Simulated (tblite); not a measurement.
Compound: C₇H₁₁NSi₂.
Numbering: `[CH3:1][C:2]1=[CH:3][Si@H:4]([CH2:5][C:6]#[N:7])[CH:8]=[CH:9][SiH2:10]1` (hydrogens: H11, H12, H13 on C1; H14 on C3; H15 on Si4; H16, H17 on C5; H18 on C8; H19 on C9; H20, H21 on Si10)

Computed with GFN2-xTB (tblite), gas phase: L-BFGS steps from a force-field or distance-geometry start until the largest atomic force falls under 0.01 eV/Å.

Geometry at step 106:
```
atom  x, y, z in Å
C1     -2.1049    1.5578    1.2840
C2     -1.2269    0.5679    0.5809
C3     -0.1166    0.0919    1.1504
Si4     1.0945   -1.0803    0.3310
C5      2.6149   -0.0405   -0.2598
C6      3.1274    0.7380    0.8168
N7      3.5065    1.3617    1.7008
C8      0.3378   -1.8469   -1.2118
C9     -0.7852   -1.4022   -1.7701
Si10   -1.7830    0.0692   -1.1568
H11    -3.1342    1.2051    1.3084
H12    -2.0932    2.5017    0.7406
H13    -1.7729    1.7414    2.3044
H14     0.1420    0.4310    2.1503
H15     1.5690   -2.1288    1.2492
H16     2.3137    0.6314   -1.0656
H17     3.4051   -0.6931   -0.6323
H18     0.8493   -2.6992   -1.6505
H19    -1.1668   -1.8962   -2.6583
H20    -1.5774    1.1985   -2.0845
H21    -3.2079   -0.2917   -1.1278
```

**Question.** Give the atomic forces at this geometry.

**Answer.** 
```tsv
atom	Fx (eV/Å)	Fy (eV/Å)	Fz (eV/Å)
C1	0.031	-0.017	0.014
C2	-0.009	-0.014	-0.008
C3	0.008	0.007	-0.018
Si4	-0.006	0.006	0.013
C5	0.012	-0.023	-0.014
C6	0.035	0.114	0.128
N7	-0.033	-0.100	-0.108
C8	0.020	-0.001	0.001
C9	-0.003	0.010	-0.017
Si10	0.027	0.027	-0.021
H11	-0.020	-0.006	-0.014
H12	-0.028	0.018	-0.006
H13	0.029	-0.006	0.001
H14	-0.009	0.007	0.000
H15	0.010	0.011	0.007
H16	0.005	-0.008	0.007
H17	-0.006	-0.003	-0.003
H18	-0.029	0.010	0.005
H19	0.010	-0.019	0.003
H20	-0.025	-0.017	0.035
H21	-0.018	0.006	-0.005
```

The largest, 0.17 eV/Å, acts on C6; the rms over all components is 0.033 eV/Å. The forces sum to zero within rounding, as they must for an isolated molecule in no field.

**Question.** Give the force on C6 in Eh/bohr and in nN.

**Answer.** 0.175 eV/Å ÷ 51.422 = 0.00340 Eh/bohr, and 0.175 eV/Å × 1.602 = 0.28 nN.

**Question.** How far is this geometry from the end of the optimisation?

**Answer.** 0.010 eV above it, and 0.302 Å rms away after alignment. The bonds farthest from their final lengths, with half the difference of the two atoms' forces along the bond (positive lengthens):

```tsv
bond	now (Å)	final (Å)	force along bond (eV/Å)
Si10–H20	1.476	1.473	-0.04
Si4–C5	1.934	1.933	0.00
Si10–H21	1.470	1.472	+0.02
```

The angle farthest from its final value is C3–Si4–C5, 107.8° against 108.6°.

What follows is the cost of the whole relaxation. Hardware: one thread of an Arm Neoverse V1, shared host with 32 logical CPUs at a one-minute load of 24. Cost: 2.2 s wall.
